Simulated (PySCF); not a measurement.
Molecule: `ClC[SiH2]C=C`, C3H7ClSi.

Atoms are numbered as in `[CH2:1]=[CH:2][SiH2:3][CH2:4][Cl:5]`; H(Xn) means a hydrogen on atom n. Ha(C1) is cis to Si3; Hb(C1) is trans to Si3.

Spin–spin couplings on one PBE0-D3(BJ)/def2-SVP geometry, PySCF 2.14.0 with density-fitted response routines, gas phase, non-relativistic, equivalent pairs averaged (spin–dipole term only in couplings to heteroatoms); isotopes 29Si, 1H, 13C; functional B3LYP.

**Question.** How do the couplings (Hz) change with the basis set? Times are CPU seconds on 1 thread of an Arm Neoverse V2, shared host. Far from the basis limit: 6-31G*, pcJ-0, def2-TZVP, cc-pVTZ.

**Answer.** 
```tsv
basis set	functions	1J(Si3,H(Si3))	1J(C1,Ha(C1))	1J(C1,Hb(C1))	1J(C2,H(C2))	1J(C4,H(C4))	1J(C1,C2)	1J(C2,Si3)	core-s
6-31G*	92	-179.1	168.1	166.0	158.6	153.4	77.4	-73.9	8.7
pcJ-0	94	-214.1	145.8	147.6	138.8	125.7	48.5	-61.6	9.7
def2-TZVP	209	-167.6	159.1	158.8	148.4	141.7	64.7	-63.4	37
cc-pVTZ	256	-154.5	150.8	151.7	141.8	133.1	72.9	-64.5	49
```

The Fermi-contact term samples the wavefunction at the nucleus, which is why sets with added tight s functions (names with J) are made for couplings.
